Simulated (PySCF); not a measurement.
Ligands exchanged one at a time, Ga OCH3-H. Isolated molecules, 0 K electronic values unless said otherwise. One relaxed conformer stands for each flexible species; it need not be the lowest. Strings in code marks are SMILES.

These are PySCF 2.14.0 with PBE-D3(BJ)/def2-TZVP // B3LYP-D3(BJ)/def2-SVP values and carry that method's errors. All candidates: neutral, multiplicity 1. Excitations are Tamm–Dancoff values on a coarser integration grid. The basis has no diffuse functions, so Rydberg states are missing or too high.

```yaml
HOMO–LUMO gap: 4.76 eV
T1 excitation (TDA): 4.55 eV
LUMO: -1.35 eV
```

### Question
Identify which member has these values.
A. `C[O][GaH2]`
B. `C[O][GaH][O]C` (C–O–Ga–O torsion 0°, O–Ga–O–C torsion -180°)
C. `C[O][Ga]([O]C)[O]C`

### Answer
B, `C[O][GaH][O]C` (C–O–Ga–O torsion 0°, O–Ga–O–C torsion -180°). The others give `C[O][GaH2]`: 4.41 eV, 4.09 eV, -1.99 eV; `C[O][Ga]([O]C)[O]C`: 4.51 eV, 4.35 eV, -1.73 eV
